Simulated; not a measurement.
Results of a calculation; reference values are marked as such.
Ionisation of Es, [Rn] 5f11 7s2, to Es+, [Rn] 5f11 7s1, under several functionals. Dirac Kohn-Sham, spin-unpolarised, spherical densities, point nucleus; open shells fill j = l - 1/2 first; a radial shooting solver on a logarithmic mesh with Libxc functionals. The NIST Atomic Spectra Database gives 6.368 eV (measured). Rank these functionals by the error of their Delta-SCF ionisation energy: SOGGA; XLYP; exchange-only LDA; BP86; revPBE.

Answer. From best to worst: revPBE 6.574 eV (+0.206); SOGGA 6.581 eV (+0.212); XLYP 6.693 eV (+0.325); exchange-only LDA 6.035 eV (-0.333); BP86 6.871 eV (+0.502). Spin polarisation and multiplet splitting are left out, so open shells lie too high by an amount that depends on their filling.

Beside tabulated values, note that spin-unpolarised runs miss the spin-polarisation part of the exchange energy of open shells.

Run times: 10 timed runs behind this took 0.3 to 0.32 s of wall time each (median 0.31 s), on one thread (processor not recorded).
